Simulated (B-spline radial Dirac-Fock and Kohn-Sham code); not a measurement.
# M4 emission of At⁵⁺

System: astatine as At⁵⁺ in the configuration [Xe] 4f14 5d10 6s2, inside a Watson sphere of charge -5 and radius 3 Å (a model of the Madelung potential; inside it an electron's potential energy is raised by 24.0 eV).

Input file task.json (cfg lists n, l and occupation; rrms is the nuclear radius in fm):

```json
{"items": [{
  "Z": 85,
  "q": 5,
  "cfg": [[1, 0, 2], [2, 0, 2], [2, 1, 6], [3, 0, 2], [3, 1, 6], [3, 2, 10], [4, 0, 2], [4, 1, 6], [4, 2, 10], [4, 3, 14], [5, 0, 2], [5, 1, 6], [5, 2, 10], [6, 0, 2]],
  "A": 210,
  "rrms": 5.5391,
  "watson": [-5, 3.0],
  "do": ["binding", "quiet", "decay"],
  "holes": ["K", "L1", "L2", "L3", "M1", "M2", "M3", "M4", "M5", "N1", "N2", "N3", "N4", "N5", "N6", "N7"]
}]}
```

Run with: `python xray_run.py task.json out`

Level of theory: independent-particle rates on relativistic LDA orbitals of the hole state (multipoles up to L = 3, Coulomb Auger matrix elements, transition energies from Dirac-Fock); a B-spline atomic structure program.

```
 line  multipole  energy (eV)  rate (s⁻¹)  share (%)
M4-N2         E1       1998.2    6.31e+12       3.96
M4-N3         E1       2145.4    6.27e+11      0.394
M4-N6         E1       2697.9    1.51e+14       94.7
M4-O2         E1       2757.7    1.30e+12      0.817
M4-O3         E1       2787.5    1.29e+11     0.0808
```

The listed lines hold 100.0 % of the radiative rate. The radiative width is 0.105 eV in the length form and 0.106 eV in the velocity form; the two differ because the transition energies are not eigenvalue differences of the potential that gave the orbitals.

Values without a named source are computed, but for edge energies of neutral atoms, which are taken from tables.
